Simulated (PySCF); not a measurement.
O₂S, charge +1, doublet, geometry from GFN2-xTB (a state made from the parent by changing its charge; the spin is typed, not shown lowest).

PySCF was given this input:
```python
from pyscf import gto, scf, ci

mol = gto.Mole()
mol.atom = '''
    S     0.011647   -0.003457    0.315727
    O    -0.031562    1.262969   -0.301200
    O     0.008268   -1.256054   -0.330254
'''
mol.basis = '3-21g'
mol.charge = 1
mol.spin = 1
mol.verbose = 3
mol.build()

mf = scf.UHF(mol)
mf.kernel()

myci = ci.CISD(mf)
myci.kernel()
print('E(CISD) = %.10f' % myci.e_tot)
mf.analyze()
```

What is the computed SCF-reference HOMO energy (CISD/3-21G run with PySCF)?

-21.90 eV

Give the SCF-reference <S^2> at the level CISD/3-21G.

0.789

Estimate the nuclear repulsion energy that CISD/3-21G returns for this input.

109.5631 Eh

What total energy does CISD/3-21G give?

-544.1299 Eh

What number of basis functions does CISD/3-21G give?

31

These values belong to the state on which the SCF converged, which isn't shown to be the lowest.
